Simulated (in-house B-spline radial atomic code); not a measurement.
Orbital energies and mean radii along the 3-electron series, configuration [He] 2s1. The effective charge is n√(-2ε), a non-relativistic measure. Computed with an all-electron radial atomic-structure program (B-spline basis): non-relativistic Hartree-Fock, average of the configuration, point nuclei.

For ions that NIST doesn't list, the configuration is carried over from the isoelectronic series.

This level leaves out relativity, spin-orbit splitting included, which matters for heavy ions.

```csv
ion,Z,energy of 2s (Eh),mean radius of 2s (bohr),energy of 1s (Eh),mean radius of 1s (bohr),effective charge of 2s
Ds107+,110,-1468.99,0.055168,-5959.78,0.013686,108.41
Rg108+,111,?,?,?,?,?
Cn109+,112,-1523.69,0.054172,-6180.13,0.013441,110.41
Fl111+,114,-1579.39,0.053211,-6404.49,0.013204,112.41
Mc112+,115,?,?,?,?,?
Lv113+,116,-1636.1,0.052284,-6632.84,0.012975,114.41
Ts114+,117,-1664.83,0.051832,-6748.51,0.012864,115.41
Og115+,118,-1693.8,0.051388,-6865.19,0.012755,116.41
```

Problem. Fill in the row of Rg108+.

Solution. energy of 2s (Eh): -1496.21; mean radius of 2s (bohr): 0.054666; energy of 1s (Eh): -6069.46; mean radius of 1s (bohr): 0.013562; effective charge of 2s: 109.41.

Problem. Fill in the row of Mc112+.

Solution. energy of 2s (Eh): -1607.62; mean radius of 2s (bohr): 0.052743; energy of 1s (Eh): -6518.16; mean radius of 1s (bohr): 0.013089; effective charge of 2s: 113.41.

Problem. How does the screening of 2s change?

Solution. Z less the effective charge goes from 1.59 at Z = 110 to 1.59 at Z = 118.

Cost: 8 timed runs behind this needed 0.02 to 0.03 s of wall time each (median 0.03 s), on one thread (processor not recorded).
